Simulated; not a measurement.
Lr4+, 99 electrons, occupied as [Rn] 5f13 (the NIST ground configuration).

All-electron calculation, Dirac Kohn-Sham, XLYP, spin-unpolarised, spherical densities, finite nucleus; open shells fill j = l - 1/2 first; Fermi nuclear charge, rms radius 5.95 fm (estimated from 0.836 A^(1/3) + 0.57 fm). Program: a radial shooting solver on a logarithmic mesh with Libxc functionals.

Energy parts (hartree):
part                        energy
total                  -37726.5304
kinetic                 49655.0232
electron-nucleus      -100452.4100
Hartree                 13667.0337
exchange-correlation     -596.1773

Orbitals (lengths in bohr, moments of r in powers of bohr):
[
 {"orbital": "1s1/2", "occ.": "2", "eigenvalue (hartree)": "-5634.220", "<r>": "0.01143", "small-component weight": "1.67e-01"},
 {"orbital": "2s1/2", "occ.": "2", "eigenvalue (hartree)": "-1101.995", "<r>": "0.04704", "small-component weight": "4.03e-02"},
 {"orbital": "2p1/2", "occ.": "2", "eigenvalue (hartree)": "-1069.039", "<r>": "0.03732", "small-component weight": "4.06e-02"},
 {"orbital": "2p3/2", "occ.": "4", "eigenvalue (hartree)": "-817.9630", "<r>": "0.04918", "small-component weight": "3.25e-02"},
 {"orbital": "3s1/2", "occ.": "2", "eigenvalue (hartree)": "-288.9679", "<r>": "0.1234", "small-component weight": "1.40e-02"},
 {"orbital": "3p1/2", "occ.": "2", "eigenvalue (hartree)": "-273.3772", "<r>": "0.1149", "small-component weight": "1.41e-02"},
 {"orbital": "3p3/2", "occ.": "4", "eigenvalue (hartree)": "-213.8483", "<r>": "0.1361", "small-component weight": "1.16e-02"},
 {"orbital": "3d3/2", "occ.": "4", "eigenvalue (hartree)": "-189.3535", "<r>": "0.1165", "small-component weight": "1.15e-02"},
 {"orbital": "3d5/2", "occ.": "6", "eigenvalue (hartree)": "-178.1965", "<r>": "0.1225", "small-component weight": "1.10e-02"},
 {"orbital": "4s1/2", "occ.": "2", "eigenvalue (hartree)": "-79.40548", "<r>": "0.2656", "small-component weight": "5.32e-03"},
 {"orbital": "4p1/2", "occ.": "2", "eigenvalue (hartree)": "-72.03445", "<r>": "0.2620", "small-component weight": "5.23e-03"},
 {"orbital": "4p3/2", "occ.": "4", "eigenvalue (hartree)": "-55.66114", "<r>": "0.3018", "small-component weight": "4.30e-03"},
 {"orbital": "4d3/2", "occ.": "4", "eigenvalue (hartree)": "-44.06632", "<r>": "0.2947", "small-component weight": "4.08e-03"},
 {"orbital": "4d5/2", "occ.": "6", "eigenvalue (hartree)": "-41.21372", "<r>": "0.3059", "small-component weight": "3.87e-03"},
 {"orbital": "4f5/2", "occ.": "6", "eigenvalue (hartree)": "-25.93579", "<r>": "0.2873", "small-component weight": "3.53e-03"},
 {"orbital": "4f7/2", "occ.": "8", "eigenvalue (hartree)": "-25.12947", "<r>": "0.2926", "small-component weight": "3.44e-03"},
 {"orbital": "5s1/2", "occ.": "2", "eigenvalue (hartree)": "-19.80681", "<r>": "0.5358", "small-component weight": "1.89e-03"},
 {"orbital": "5p1/2", "occ.": "2", "eigenvalue (hartree)": "-16.69141", "<r>": "0.5496", "small-component weight": "1.79e-03"},
 {"orbital": "5p3/2", "occ.": "4", "eigenvalue (hartree)": "-12.33291", "<r>": "0.6323", "small-component weight": "1.43e-03"},
 {"orbital": "5d3/2", "occ.": "4", "eigenvalue (hartree)": "-7.77741", "<r>": "0.6853", "small-component weight": "1.20e-03"},
 {"orbital": "5d5/2", "occ.": "6", "eigenvalue (hartree)": "-7.13759", "<r>": "0.7128", "small-component weight": "1.12e-03"},
 {"orbital": "6s1/2", "occ.": "2", "eigenvalue (hartree)": "-4.12559", "<r>": "1.161", "small-component weight": "4.77e-04"},
 {"orbital": "6p1/2", "occ.": "2", "eigenvalue (hartree)": "-3.15154", "<r>": "1.272", "small-component weight": "3.94e-04"},
 {"orbital": "6p3/2", "occ.": "4", "eigenvalue (hartree)": "-2.41897", "<r>": "1.515", "small-component weight": "2.77e-04"},
 {"orbital": "5f5/2", "occ.": "6", "eigenvalue (hartree)": "-2.05616", "<r>": "0.9418", "small-component weight": "6.65e-04"},
 {"orbital": "5f7/2", "occ.": "7", "eigenvalue (hartree)": "-1.95342", "<r>": "0.9688", "small-component weight": "6.34e-04"},
 {"orbital": "6d3/2", "occ.": "0", "eigenvalue (hartree)": "-1.35525", "<r>": "2.025", "small-component weight": "1.46e-04"},
 {"orbital": "7s1/2", "occ.": "0", "eigenvalue (hartree)": "-1.32689", "<r>": "2.640", "small-component weight": "9.86e-05"},
 {"orbital": "6d5/2", "occ.": "0", "eigenvalue (hartree)": "-1.29772", "<r>": "2.116", "small-component weight": "1.34e-04"}
]

The highest occupied level is 5f7/2 at -53.155 eV. The electron density at the nucleus is 1.575e+07 e/bohr^3. For comparison, the ionisation energy in NIST's Atomic Spectra Database is 56 eV (theoretical). In exact Kohn-Sham theory the highest level is minus the ionisation energy, but local and semilocal functionals leave it too shallow, through self-interaction and a potential that decays too fast; potentials with the right tail come closer. The density falls to 0.001 e/bohr^3 at r = 3.11 bohr. Summed over all electrons, <r^2> = 43.33 bohr^2, which gives a Langevin (diamagnetic) susceptibility term of -34.3 x 10^-6 cm^3/mol.

Beside tabulated values, note that spin-unpolarised runs miss the spin-polarisation part of the exchange energy of open shells.

The calculation behind this took 0.26 s (wall time) on one thread (processor not recorded).
